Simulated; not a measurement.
Born–Oppenheimer molecular dynamics of C$_{2}$H$_{9}$BO$_{2}$ (14 atoms, charge 0, multiplicity 1). It starts at the highest image of a converged band. Of that band: Neighbouring images differ by up to 2.1 eV, so the band resolves the path poorly. A vibrational analysis at the climbing image gives one clearly imaginary mode, 1390i cm⁻¹: a first-order saddle point.

Computed with RKS B3LYP-D4/def2-SVP.

```
ensemble                      : NVE (velocity Verlet)
time step                     : 0.5 fs
steps asked                   : 200
starting velocities drawn for : 100 K
seed                          : 7871
```

First frame:

```xyz
14
Properties=species:S:1:pos:R:3
B -1.008 0.317 0.237
C 0.639 -0.432 0.368
C 1.535 -0.379 -0.864
O -1.430 0.049 -1.062
O -1.851 -0.025 1.303
H 0.120 0.920 0.414
H -0.628 1.684 0.371
H 1.190 -0.242 1.307
H 0.158 -1.416 0.488
H 0.951 -0.610 -1.766
H 1.981 0.621 -1.004
H 2.366 -1.099 -0.794
H -2.374 0.223 -1.146
H -1.647 0.388 2.147
```

How far do the bonds stretch over the last three quarters of this one trajectory? (Pairs bonded in most of those frames.)


```tsv
bond	mean (Å)	spread (Å)	shortest	longest
B1–O4	1.372	0.024	1.33	1.43
B1–O5	1.377	0.032	1.31	1.43
B1–H7	1.226	0.049	1.15	1.30
C2–C3	1.539	0.013	1.51	1.56
C2–H6	1.120	0.080	0.99	1.23
C2–H8	1.104	0.021	1.06	1.15
C2–H9	1.103	0.026	1.06	1.15
C3–H10	1.105	0.012	1.08	1.13
C3–H11	1.104	0.014	1.08	1.13
C3–H12	1.105	0.014	1.08	1.14
O4–H13	0.975	0.011	0.95	1.00
O5–H14	0.967	0.004	0.96	0.98
```

Mean temperature of the second half: 1406 K. The conserved energy stayed within 0.29 meV per atom of its start (net change 0.011 meV per atom), so the integration is sound. The system heated up, since it started high on the potential surface and ran downhill. A run of 0.1 ps of so small a system gives no equilibrium averages. The orbitals stay closed-shell, which can raise the energy where a bond breaks towards radicals; this wasn't checked here.

The run took 10 min on 2 threads of Arm Neoverse V1, with other jobs on the host, peak memory 0.25 GiB.
